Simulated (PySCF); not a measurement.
Isomers of C5H9BO2.

All values: B3LYP/def2-SVPD (PySCF) at PBE0-D3(BJ)/def2-SVP geometries, gas phase, one conformer each. Core orbitals are frozen in the response; Δα² is half the sum of the squared differences of the principal polarisabilities.

Task: Rank by dipole moment, lowest first.
A. `[CH3:1][CH2:2][C:3]1=[CH:4][CH:5]=[O+:6][BH2-:7][O:8]1` with C1–C2–C3–C4 167°, C3–C4–C5–O6 -13°, C5–O6–B7–O8 37°, O6–B7–O8–C3 -38°, C2–C3–O8–B7 -168°
B. `[CH2:1]=[C:2]=[CH:3][B:4]([O:5][CH3:6])[O:7][CH3:8]` with C2–C3–B4–O5 -179°, C3–B4–O5–C6 0°, C3–B4–O7–C8 -179°
C. `[OH:1][B:2]([OH:3])[C@@H:4]1[CH2:5][C@@H:6]2[CH2:7][C@H:8]12` with H–O1–B2–O3 0°, O1–B2–O3–H 179°, O1–B2–C4–C5 3°
D. `[CH3:1][C@@H:2]1[CH2:3]/[C:4]1=[CH:5]/[B:6]([OH:7])[OH:8]` with C5–B6–O7–H 180°, C5–B6–O8–H 0°
E. `[OH:1][B:2]([OH:3])[C@@:4]12[CH2:5][CH2:6][C@@H:7]1[CH2:8]2` with H–O1–B2–O3 -2°, O1–B2–O3–H -1°, O1–B2–C4–C5 -172°
F. `[BH:1]1[O:2][CH2:3][C@@H:4]([CH:5]2[CH2:6][CH2:7]2)[O:8]1` with C3–C4–C5–C6 -91°

Result: D (0.83 D), B (1.17 D), C (1.48 D), E (2.25 D), F (2.54 D), A (4.94 D).

Task: Rank by polarisability anisotropy Δα, highest first.
A. `[CH2:1]=[CH:2][CH2:3]/[CH:4]=[CH:5]/[B:6]([OH:7])[OH:8]` with C1–C2–C3–C4 -120°, C2–C3–C4–C5 123°, C5–B6–O7–H 0°, C5–B6–O8–H 178°
B. `[CH2:1]1[CH2:2][O:3][B:4]([CH:5]2[CH2:6][CH2:7]2)[O:8]1` with O3–B4–C5–C6 -37°
C. `[CH2:1]=[CH:2][CH2:3][C@@H:4]1[CH2:5][O:6][BH:7][O:8]1` with C1–C2–C3–C4 -113°, C2–C3–C4–C5 -67°
D. `[BH:1]1[O:2][CH2:3][C@@H:4]([CH:5]2[CH2:6][CH2:7]2)[O:8]1` with C3–C4–C5–C6 -91°
E. `[CH3:1][C@@H:2]1[CH2:3]/[C:4]1=[CH:5]\[B:6]([OH:7])[OH:8]` with C5–B6–O7–H 180°, C5–B6–O8–H 0°
F. `[CH2:1]=[C:2]=[CH:3][B:4]([O:5][CH3:6])[O:7][CH3:8]` with C2–C3–B4–O5 -179°, C3–B4–O5–C6 0°, C3–B4–O7–C8 -179°

Result: F (7.79 Å³), E (6.48 Å³), A (6.20 Å³), C (5.53 Å³), B (3.73 Å³), D (3.42 Å³).

Task: Rank by mean static polarisability, lowest first.
A. `[CH2:1]=[C:2]([CH3:3])[C:4](=[CH2:5])[B:6]([OH:7])[OH:8]` with C1–C2–C4–C5 179°, C4–B6–O7–H 178°, C4–B6–O8–H 6°
B. `[BH:1]1[O:2][CH2:3][C@@H:4]([CH:5]2[CH2:6][CH2:7]2)[O:8]1` with C3–C4–C5–C6 -91°
C. `[CH2:1]=[CH:2][CH2:3][C@@H:4]1[CH2:5][O:6][BH:7][O:8]1` with C1–C2–C3–C4 -113°, C2–C3–C4–C5 -67°
D. `[CH2:1]=[C:2]=[CH:3][B:4]([O:5][CH3:6])[O:7][CH3:8]` with C2–C3–B4–O5 -179°, C3–B4–O5–C6 0°, C3–B4–O7–C8 -179°
E. `[CH3:1][CH2:2][C:3]1=[CH:4][CH:5]=[O+:6][BH2-:7][O:8]1` with C1–C2–C3–C4 167°, C3–C4–C5–O6 -13°, C5–O6–B7–O8 37°, O6–B7–O8–C3 -38°, C2–C3–O8–B7 -168°
F. `[OH:1][B:2]([OH:3])[C@@:4]12[CH2:5][CH2:6][C@@H:7]1[CH2:8]2` with H–O1–B2–O3 -2°, O1–B2–O3–H -1°, O1–B2–C4–C5 -172°

Result: B (11.14 Å³), F (11.41 Å³), C (11.74 Å³), E (12.34 Å³), A (12.75 Å³), D (13.11 Å³).

All values together:

```json
{"SMILES": "OB(O)[C@@H]1C[C@@H]2C[C@@H]21", "μ (D)": "1.48", "HOMO (eV)": "-7.00", "LUMO (eV)": "-0.20", "α (Å³)": "11.09", "Δα (Å³)": "1.41", "ΔSCF removal energy (eV)": "9.18"}
{"SMILES": "C[C@@H]1C/C1=C\\B(O)O", "μ (D)": "2.23", "HOMO (eV)": "-7.42", "LUMO (eV)": "-0.99", "α (Å³)": "12.44", "Δα (Å³)": "6.48", "ΔSCF removal energy (eV)": "9.60"}
{"SMILES": "C=CC[C@@H]1COBO1", "μ (D)": "2.24", "HOMO (eV)": "-7.51", "LUMO (eV)": "-0.40", "α (Å³)": "11.74", "Δα (Å³)": "5.53", "ΔSCF removal energy (eV)": "9.54"}
{"SMILES": "C=C(C)C(=C)B(O)O", "μ (D)": "1.22", "HOMO (eV)": "-6.56", "LUMO (eV)": "-1.27", "α (Å³)": "12.75", "Δα (Å³)": "6.46", "ΔSCF removal energy (eV)": "8.63"}
{"SMILES": "CCC1=CC=[O+][BH2-]O1", "μ (D)": "4.94", "HOMO (eV)": "-6.82", "LUMO (eV)": "-2.32", "α (Å³)": "12.34", "Δα (Å³)": "5.17", "ΔSCF removal energy (eV)": "8.95"}
{"SMILES": "C=C=CB(OC)OC", "μ (D)": "1.17", "HOMO (eV)": "-7.19", "LUMO (eV)": "-0.81", "α (Å³)": "13.11", "Δα (Å³)": "7.79", "ΔSCF removal energy (eV)": "9.33"}
{"SMILES": "OB(O)[C@@]12CC[C@@H]1C2", "μ (D)": "2.25", "HOMO (eV)": "-6.91", "LUMO (eV)": "-0.60", "α (Å³)": "11.41", "Δα (Å³)": "2.97", "ΔSCF removal energy (eV)": "9.05"}
{"SMILES": "C[C@@H]1C/C1=C/B(O)O", "μ (D)": "0.83", "HOMO (eV)": "-7.24", "LUMO (eV)": "-0.87", "α (Å³)": "12.43", "Δα (Å³)": "5.87", "ΔSCF removal energy (eV)": "9.41"}
{"SMILES": "C=CC/C=C/B(O)O", "μ (D)": "1.13", "HOMO (eV)": "-7.27", "LUMO (eV)": "-0.90", "α (Å³)": "12.89", "Δα (Å³)": "6.20", "ΔSCF removal energy (eV)": "9.27"}
{"SMILES": "C1COB(C2CC2)O1", "μ (D)": "1.47", "HOMO (eV)": "-7.73", "LUMO (eV)": "0.14", "α (Å³)": "11.18", "Δα (Å³)": "3.73", "ΔSCF removal energy (eV)": "–"}
{"SMILES": "B1OC[C@@H](C2CC2)O1", "μ (D)": "2.54", "HOMO (eV)": "-7.88", "LUMO (eV)": "0.27", "α (Å³)": "11.14", "Δα (Å³)": "3.42", "ΔSCF removal energy (eV)": "10.01"}
```

Conformers: `[OH:1][B:2]([OH:3])[C@@H:4]1[CH2:5][C@@H:6]2[CH2:7][C@H:8]12` with H–O1–B2–O3 0°, O1–B2–O3–H 179°, O1–B2–C4–C5 3°; `[CH3:1][C@@H:2]1[CH2:3]/[C:4]1=[CH:5]\[B:6]([OH:7])[OH:8]` with C5–B6–O7–H 180°, C5–B6–O8–H 0°; `[CH2:1]=[CH:2][CH2:3][C@@H:4]1[CH2:5][O:6][BH:7][O:8]1` with C1–C2–C3–C4 -113°, C2–C3–C4–C5 -67°; `[CH2:1]=[C:2]([CH3:3])[C:4](=[CH2:5])[B:6]([OH:7])[OH:8]` with C1–C2–C4–C5 179°, C4–B6–O7–H 178°, C4–B6–O8–H 6°; `[CH3:1][CH2:2][C:3]1=[CH:4][CH:5]=[O+:6][BH2-:7][O:8]1` with C1–C2–C3–C4 167°, C3–C4–C5–O6 -13°, C5–O6–B7–O8 37°, O6–B7–O8–C3 -38°, C2–C3–O8–B7 -168°; `[CH2:1]=[C:2]=[CH:3][B:4]([O:5][CH3:6])[O:7][CH3:8]` with C2–C3–B4–O5 -179°, C3–B4–O5–C6 0°, C3–B4–O7–C8 -179°; `[OH:1][B:2]([OH:3])[C@@:4]12[CH2:5][CH2:6][C@@H:7]1[CH2:8]2` with H–O1–B2–O3 -2°, O1–B2–O3–H -1°, O1–B2–C4–C5 -172°; `[CH3:1][C@@H:2]1[CH2:3]/[C:4]1=[CH:5]/[B:6]([OH:7])[OH:8]` with C5–B6–O7–H 180°, C5–B6–O8–H 0°; `[CH2:1]=[CH:2][CH2:3]/[CH:4]=[CH:5]/[B:6]([OH:7])[OH:8]` with C1–C2–C3–C4 -120°, C2–C3–C4–C5 123°, C5–B6–O7–H 0°, C5–B6–O8–H 178°; `[CH2:1]1[CH2:2][O:3][B:4]([CH:5]2[CH2:6][CH2:7]2)[O:8]1` with O3–B4–C5–C6 -37°; `[BH:1]1[O:2][CH2:3][C@@H:4]([CH:5]2[CH2:6][CH2:7]2)[O:8]1` with C3–C4–C5–C6 -91°.

A dash marks a removal energy that wasn't run or isn't settled.

Task: By how much does the ΔSCF value exceed −ε(HOMO) over the species that have both?

Result: By 1.99 to 2.18 eV, 2.11 eV on average, over 10 species.

Timing: 11 timed runs behind this (TDDFT B3LYP/def2-SVPD; inputs of 17 atoms) needed 1.9 to 9 min of wall time each (median 4.6 min), on one thread of various Arm Neoverse processors. The hosts were shared with other jobs.
